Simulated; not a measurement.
Results of a calculation; reference values are marked as such.
Np38+, 55 electrons, occupied as [Kr] 4d10 4f9.

Code: a radial shooting solver on a logarithmic mesh with Libxc functionals. Model: scalar-relativistic Kohn-Sham, LB94 model potential, spin-polarised, spherical densities, finite nucleus; open shells are filled with parallel spins first (spin-orbit coupling, left out, can overturn this in heavy ions); Fermi nuclear charge, rms radius 5.7436 fm.

Energy parts (hartree):
part                   energy
kinetic            33166.4930
electron-nucleus  -68080.4055
Hartree             7379.9499
(The LB94 potential has no energy functional, so no total or exchange-correlation energy is given.)

Orbitals (lengths in bohr, moments of r in powers of bohr):
| orbital | occ. | eigenvalue (hartree) | <1/r> |
|---|---|---|---|
| 1s down | 1 | -4439.987 | 125.1 |
| 1s up | 1 | -4439.987 | 125.1 |
| 2s down | 1 | -876.7692 | 29.52 |
| 2s up | 1 | -876.7602 | 29.52 |
| 2p down | 3 | -735.3493 | 24.54 |
| 2p up | 3 | -735.3416 | 24.54 |
| 3s up | 1 | -260.4774 | 10.90 |
| 3s down | 1 | -260.4417 | 10.90 |
| 3p up | 3 | -221.2423 | 9.506 |
| 3p down | 3 | -221.1897 | 9.512 |
| 3d up | 5 | -187.8143 | 8.812 |
| 3d down | 5 | -187.7829 | 8.817 |
| 4s up | 1 | -101.8222 | 4.888 |
| 4s down | 1 | -101.4762 | 4.883 |
| 4p up | 3 | -88.56292 | 4.331 |
| 4p down | 3 | -88.23895 | 4.324 |
| 4d up | 5 | -75.64911 | 3.972 |
| 4d down | 5 | -75.33189 | 3.965 |
| 4f up | 7 | -62.59151 | 3.697 |
| 4f down | 2 | -62.28187 | 3.696 |
| 5s up | 0 | -53.37645 | 2.589 |
| 5s down | 0 | -53.22632 | 2.585 |
| 5p up | 0 | -48.00597 | 2.357 |
| 5p down | 0 | -47.86969 | 2.353 |

The highest occupied level is 4f down at -1694.8 eV. The electron density at the nucleus is 7.464e+06 e/bohr^3 (large components only). Spin moment in Bohr magnetons: 5. The spin density at the nucleus is -28.3 e/bohr^3 (1s 0.2, 2s 7.8, 3s -108.8, 4s 72.5). Summed over all electrons, <r^2> = 3.686 bohr^2, which gives a Langevin (diamagnetic) susceptibility term of -2.92 x 10^-6 cm^3/mol. For comparison, the ionisation energy in NIST's Atomic Spectra Database is 1670 eV (theoretical). In exact Kohn-Sham theory the highest level is minus the ionisation energy; the functional's error, spin-orbit coupling or QED terms that a run lacks, the filling of open shells and the uncertainty of a tabulated value can all part the two.

Time and hardware: the calculation behind this took 0.46 s of wall time on one thread (processor not recorded).
